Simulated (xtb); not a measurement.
xtb input (GFN2-xTB):

```bash
xtb mol.xyz --gfn 2 --ohess tight --chrg -1 --uhf 0
```
mol.xyz:
```
17

C     -2.43282475    -0.60531389    -0.11206366
C     -1.28728827    -0.01794649     0.56147395
C     -0.00051559    -0.16161605    -0.27293653
C      1.23736435     0.51246964     0.37438330
C      2.49375915     0.42187428    -0.43274982
O      1.48476033    -0.14879532     1.64309243
H     -2.33732610    -1.72331404    -0.25407942
H     -3.36917312    -0.48080604     0.41662333
H     -2.61921672    -0.16070857    -1.08542557
H     -1.14549986    -0.40993673     1.54855009
H     -1.43419500     1.08583646     0.67848745
H     -0.12352848     0.28480628    -1.26963023
H      0.20199103    -1.21920088    -0.35361527
H      1.02776925     1.55188921     0.57646888
H      3.32249951     0.87163279     0.00889654
H      2.32055685     0.85211474    -1.46627066
H      2.73163284    -0.61167930    -0.65353720
```

Output:

```
-----------------------------------------------------------
     |                   =====================                   |
     |                           x T B                           |
     |                   =====================                   |
     |                         S. Grimme                         |
     |          Mulliken Center for Theoretical Chemistry        |
     |                    University of Bonn                     |
      -----------------------------------------------------------

   xtb is free software: you can redistribute it and/or modify it under
   the terms of the GNU Lesser General Public License as published by
   the Free Software Foundation, either version 3 of the License, or
   (at your option) any later version.

   xtb is distributed in the hope that it will be useful,
   but WITHOUT ANY WARRANTY; without even the implied warranty of
   MERCHANTABILITY or FITNESS FOR A PARTICULAR PURPOSE.  See the
   GNU Lesser General Public License for more details.

   Cite this work as:
   * C. Bannwarth, E. Caldeweyher, S. Ehlert, A. Hansen, P. Pracht,
     J. Seibert, S. Spicher, S. Grimme, WIREs Comput. Mol. Sci., 2020, 11,
     e01493. DOI: 10.1002/wcms.1493

   for GFN2-xTB:
   * C. Bannwarth, S. Ehlert and S. Grimme., J. Chem. Theory Comput., 2019,
     15, 1652-1671. DOI: 10.1021/acs.jctc.8b01176
   for GFN1-xTB:
   * S. Grimme, C. Bannwarth, P. Shushkov, J. Chem. Theory Comput., 2017,
     13, 1989-2009. DOI: 10.1021/acs.jctc.7b00118
   for GFN0-xTB:
   * P. Pracht, E. Caldeweyher, S. Ehlert, S. Grimme, ChemRxiv, 2019, preprint.
     DOI: 10.26434/chemrxiv.8326202.v1
   for GFN-FF:
   * S. Spicher and S. Grimme, Angew. Chem. Int. Ed., 2020, 59, 15665-15673.
     DOI: 10.1002/anie.202004239

   for ALPB and GBSA implicit solvation:
   * S. Ehlert, M. Stahn, S. Spicher, S. Grimme, J. Chem. Theory Comput.,
     2021, 17, 4250-4261. DOI: 10.1021/acs.jctc.1c00471

   for ddCOSMO and CPCM-X implicit solvation:
   * M. Stahn, S. Ehlert, S. Grimme, J. Phys. Chem. A,
     2023, XX, XXXX-XXXX. DOI: 10.1021/acs.jpca.3c04382

   for DFT-D4:
   * E. Caldeweyher, C. Bannwarth and S. Grimme, J. Chem. Phys., 2017,
     147, 034112. DOI: 10.1063/1.4993215
   * E. Caldeweyher, S. Ehlert, A. Hansen, H. Neugebauer, S. Spicher,
     C. Bannwarth and S. Grimme, J. Chem. Phys., 2019, 150, 154122.
     DOI: 10.1063/1.5090222
   * E. Caldeweyher, J.-M. Mewes, S. Ehlert and S. Grimme, Phys. Chem. Chem. Phys.
     2020, 22, 8499-8512. DOI: 10.1039/D0CP00502A

   for sTDA-xTB:
   * S. Grimme and C. Bannwarth, J. Chem. Phys., 2016, 145, 054103.
     DOI: 10.1063/1.4959605

   in the mass-spec context:
   * V. Asgeirsson, C. Bauer and S. Grimme, Chem. Sci., 2017, 8, 4879.
[...]
It seems to be the C1 point group

           -------------------------------------------------
          |               Frequency Printout                |
           -------------------------------------------------
 projected vibrational frequencies (cm⁻¹)
eigval :       -0.00    -0.00    -0.00     0.00     0.00     0.00
eigval :       75.21    99.48   161.82   199.15   230.40   319.53
eigval :      370.31   478.39   510.18   773.43   791.44   837.73
eigval :      883.54   947.32   972.89  1007.73  1073.29  1089.55
eigval :     1133.49  1218.66  1233.53  1245.11  1284.90  1304.26
eigval :     1336.20  1347.59  1375.64  1398.66  1487.94  1496.87
eigval :     1501.97  1514.73  1518.81  1519.03  2106.63  2880.26
eigval :     2931.56  2937.55  2943.09  2966.41  2975.83  2987.29
eigval :     2990.71  3003.66  3010.69
 reduced masses (amu)
   1: 11.34   2: 12.49   3:  9.82   4: 11.11   5: 10.14   6:  9.71   7:  9.24   8:  6.54
   9:  8.70  10:  1.94  11:  2.58  12: 10.32  13:  8.86  14: 10.10  15:  8.30  16:  5.52
  17:  4.70  18:  7.62  19:  4.69  20:  5.83  21:  3.59  22:  6.69  23:  7.17  24:  7.78
  25:  7.90  26:  4.85  27:  6.90  28:  6.41  29:  4.39  30:  3.12  31:  4.29  32:  3.72
  33:  2.83  34:  3.13  35:  2.06  36:  1.87  37:  1.65  38:  1.58  39:  1.63  40:  1.65
  41:  1.57  42:  1.78  43:  1.72  44:  1.67  45:  1.79  46:  1.72  47:  1.74  48:  1.74
  49:  1.86  50:  1.51  51:  1.55
 IR intensities (km·mol⁻¹)
   1: 13.88   2: 20.36   3:  1.47   4: 10.41   5:  7.70   6:  0.56   7:  6.57   8:  3.93
   9:  6.88  10:  0.96  11:  0.79  12:  5.66  13:  2.49  14:  3.60  15:  5.41  16: 17.39
  17: 16.89  18: 52.81  19: 13.85  20:  7.21  21: 12.55  22: 49.42  23: 14.25  24: 58.51
  25:  9.03  26: 21.38  27:127.98  28: 95.22  29:119.88  30: 66.74  31:  2.08  32: 10.16
  33:144.80  34:  1.80  35:  4.55  36:  0.75  37:  5.58  38:  0.15  39:  0.60  40:  2.60
  41:575.41  42:111.60  43:153.90  44: 31.52  45:134.55  46:  8.85  47:129.32  48:104.19
  49:119.49  50: 78.03  51: 72.98
 Raman intensities (Ä⁴*amu⁻¹)
   1:  0.00   2:  0.00   3:  0.00   4:  0.00   5:  0.00   6:  0.00   7:  0.00   8:  0.00
   9:  0.00  10:  0.00  11:  0.00  12:  0.00  13:  0.00  14:  0.00  15:  0.00  16:  0.00
  17:  0.00  18:  0.00  19:  0.00  20:  0.00  21:  0.00  22:  0.00  23:  0.00  24:  0.00
  25:  0.00  26:  0.00  27:  0.00  28:  0.00  29:  0.00  30:  0.00  31:  0.00  32:  0.00
  33:  0.00  34:  0.00  35:  0.00  36:  0.00  37:  0.00  38:  0.00  39:  0.00  40:  0.00
  41:  0.00  42:  0.00  43:  0.00  44:  0.00  45:  0.00  46:  0.00  47:  0.00  48:  0.00
  49:  0.00  50:  0.00  51:  0.00
 output can be read by thermo (or use thermo option).
 writing <g98.out> molden fake output.
 recommended (thermochemical) frequency scaling factor: 1.0
           -------------------------------------------------
          |             Thermodynamic Functions             |
           -------------------------------------------------

c1  symmetry found (for desy threshold:  0.10E+00) used in thermo

          ...................................................
          :                      SETUP                      :
          :.................................................:
          :  # frequencies                          45      :
          :  # imaginary freq.                       0      :
          :  linear?                             false      :
          :  only rotor calc.                    false      :
          :  symmetry                               c1      :
          :  rotational number                       1      :
          :  scaling factor                  1.0000000      :
          :  rotor cutoff                   50.0000000 cm⁻¹ :
          :  imag. cutoff                  -20.0000000 cm⁻¹ :
          :.................................................:

    mode    ω/cm⁻¹     T·S(HO)/kcal·mol⁻¹    T·S(FR)/kcal·mol⁻¹   T·S(vib)
   ------------------------------------------------------------------------
       1     75.21    -1.19624 ( 83.66%)    -0.93532 ( 16.34%)    -1.15360
       2     99.48    -1.03291 ( 94.00%)    -0.85252 (  6.00%)    -1.02209
Note: The following floating-point exceptions are signalling: IEEE_UNDERFLOW_FLAG IEEE_DENORMAL
normal termination of xtb
       3    161.82    -0.75385 ( 99.10%)    -0.70849 (  0.90%)    -0.75344
       4    199.15    -0.63832 ( 99.60%)    -0.64702 (  0.40%)    -0.63835
       5    230.40    -0.55927 ( 99.78%)    -0.60385 (  0.22%)    -0.55937
   ------------------------------------------------------------------------

   temp. (K)  partition function   enthalpy   heat capacity  entropy
                                   cal/mol     cal/K/mol   cal/K/mol   J/K/mol
 298.15  VIB   82.1                 3158.048     21.224     19.171
         ROT  0.191E+06              888.752      2.981     27.146
         INT  0.157E+08             4046.800     24.205     46.317
         TR   0.787E+27             1481.254      4.968     39.290
         TOT                        5528.0541    29.1733    85.6066   358.1779

       T/K    H(0)-H(T)+PV         H(T)/Eh          T*S/Eh         G(T)/Eh
   ------------------------------------------------------------------------
    298.15    0.880951E-02    0.155689E+00    0.406744E-01    0.115014E+00
   ------------------------------------------------------------------------

         :::::::::::::::::::::::::::::::::::::::::::::::::::::
         ::                  THERMODYNAMIC                  ::
         :::::::::::::::::::::::::::::::::::::::::::::::::::::
         :: total free energy         -20.423802724663 Eh   ::
         ::.................................................::
         :: total energy              -20.538816882224 Eh   ::
         :: zero point energy           0.146879090035 Eh   ::
         :: G(RRHO) w/o ZPVE           -0.031864932474 Eh   ::
         :: G(RRHO) contrib.            0.115014157561 Eh   ::
         :::::::::::::::::::::::::::::::::::::::::::::::::::::

optimized geometry written to: xtbopt.xyz

           -------------------------------------------------
          | TOTAL ENERGY              -20.538816882224 Eh   |
          | TOTAL ENTHALPY            -20.383128277205 Eh   |
          | TOTAL FREE ENERGY         -20.423802724663 Eh   |
          | GRADIENT NORM               0.000083708612 Eh/α |
          | HOMO-LUMO GAP               8.941503837160 eV   |
           -------------------------------------------------

------------------------------------------------------------------------
------------------------------------------------------------------------
 total:
 SCF:
 ANC optimizer:
 analytical hessian:
```
